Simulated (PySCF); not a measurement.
O3S, SMILES O=S(=O)=O. Heavy atoms are numbered as in [O:1]=[S:2](=[O:3])=[O:4].

The structure is a stationary point at ωB97X-D3(BJ)/def2-TZVP.

All values below come from HF/def2-TZVPD run with PySCF.

Mulliken values depend strongly on the basis, most of all with diffuse functions as here. ESP charges are fitted to the potential on shells at 1.4 to 2.0 van der Waals radii. Atomic charges (e), one atom of each kind:

```csv
atom,meta-Löwdin,ESP fit,Mulliken,IAO
O1,-0.77,(withheld),-0.46,-0.85
S2,2.32,(withheld),1.37,2.54
```

**Question.** Fill in the missing entries. (An estimate is asked for; the answer gives what the named calculation found.)

**Answer.** 
- O1, ESP fit: -0.47
- S2, ESP fit: 1.41
